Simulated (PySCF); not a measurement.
Species: Ga(NCMe)Me3, C₅H₁₂GaN.
Geometry (PBE0-D3(BJ)/def2-SVP, Å), atoms numbered from 1 in this order:
```xyz
19
C5H12GaN angstrom
Ga     0.0056    0.0068   -1.1638
N      0.0278   -0.0123    1.0424
C      0.0129   -0.0204    2.1946
C     -0.0081   -0.0307    3.6426
H      0.4722    0.8784    4.0305
H      0.5316   -0.9112    4.0187
H     -1.0472   -0.0674    3.9997
C      1.9749    0.0173   -1.4469
H      2.2016   -0.0259   -2.5252
H      2.4646   -0.8511   -0.9776
H      2.4446    0.9324   -1.0524
C     -0.9924    1.7122   -1.3982
H     -1.0840    1.9527   -2.4708
H     -0.4783    2.5606   -0.9185
H     -2.0140    1.6532   -0.9897
C     -0.9908   -1.6955   -1.4249
H     -1.9831   -1.6639   -0.9467
H     -0.4451   -2.5666   -1.0286
H     -1.1556   -1.8753   -2.5006
```

Method used: delta-SCF UKS SCAN, pcX-2 on the ionised atom, pcseg-1 elsewhere, spin-free X2C (PySCF). The ground state was rerun for each ionised atom, in the same mixed basis as its hole state.

```
ionised atom  basis functions  E(ionised) (Eh)  binding energy (eV)
          C3              202      -2181.65714              292.773
          C4              202      -2181.63271              293.255
          C8              202      -2181.80155              288.663
```

Q: Fill in the total energy of each ground state.

A: With binding energy = E(ionised) − E(ground) and 27.2114 eV a hartree:

| atom | binding energy (Eh) | E(ground) (Eh) |
| --- | --- | --- |
| C3 | 10.7592 | -2192.4163 |
| C4 | 10.7769 | -2192.4096 |
| C8 | 10.6082 | -2192.4097 |

Q: How much do the ground-state energies differ, and what would follow from using one of them for all holes?

A: They run from -2192.4163 Eh (core basis on C3) to -2192.4096 Eh (on C4), 0.0067 Eh or 0.18 eV apart, for one and the same state in different bases and grids. Pairing the ion of C4 with the ground state of C3 would put its binding energy 0.18 eV too high.

Lowest listed C 1s: C8/C12/C16, bonded to 3 H and Ga. Highest, 4.60 eV above it: C4, bonded to C and 3 H. The widest gap between neighbouring values is 4.11 eV, between 288.66 and 292.77 eV.

Only 1s holes are shown. One atom of each set of topologically equivalent atoms was ionised and stands for the set; in this conformer not all members are related by symmetry, and their own values weren't computed. Spin contamination (⟨S²⟩ against 0.75 for a pure doublet) is marked for C 1s of C3 (0.96), which makes this value less certain. Isolated species at its PBE0-D3(BJ)/def2-SVP geometry, gas phase.

Hardware: an Arm Neoverse V2 with one thread, no GPU, shared host with 32 logical CPUs at a one-minute load of 28. Cost: 2.8 min wall, 0.83 GiB resident at most.
